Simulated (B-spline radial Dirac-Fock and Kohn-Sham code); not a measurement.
## Cross section and asymmetry of the 6p3/2 subshell of Bh³⁺

System: the Bh³⁺ ion in the configuration [Rn] 5f14 6d4 (predicted ground configuration). The computed 6p3/2 threshold is 73.80 eV; without correlation, outer thresholds are uncertain by 1 to 2 eV. With an open shell the threshold is an average over the terms of the final ion.

Model: a relativistic central-field model (Hartree-Slater potential of the initial state, Latter tail, multipole expansion of the photon field, Dirac-Fock thresholds). Program: an atomic code on a B-spline grid. Interchannel coupling and autoionising resonances are not included, so magnitudes near threshold are approximate.

| kinetic energy (eV) | σ (Mb) | β |
| --- | --- | --- |
| 1.5 | 1.31 | 1.64 |
| 1.9 | 1.29 | 1.65 |
| 2.3 | 1.27 | 1.66 |
| 2.9 | 1.24 | 1.66 |
| 3.7 | 1.20 | 1.67 |
| 4.6 | 1.16 | 1.67 |
| 5.7 | 1.11 | 1.66 |
| 7.2 | 1.06 | 1.65 |
| 9.0 | 0.990 | 1.63 |
| 11.2 | 0.915 | 1.60 |
| 14.0 | 0.832 | 1.56 |
| 17.5 | 0.748 | 1.50 |
| 21.9 | 0.650 | 1.40 |
| 27.4 | 0.552 | 1.27 |
| 34.2 | 0.458 | 1.10 |
| 42.8 | 0.373 | 0.88 |
| 53.5 | 0.299 | 0.62 |
| 66.9 | 0.238 | 0.33 |
| 83.7 | 0.189 | 0.05 |
| 104.7 | 0.151 | -0.20 |
| 130.9 | 0.121 | -0.37 |
| 163.6 | 0.0985 | -0.44 |
| 204.6 | 0.0805 | -0.42 |
| 255.8 | 0.0656 | -0.33 |
| 319.9 | 0.0526 | -0.19 |
| 400.0 | 0.0416 | -0.02 |

The cross section shows no minimum in this range. It is largest at the lowest energy, 1.31 Mb. β ranges from -0.44 (at 163.6 eV) to 1.67.
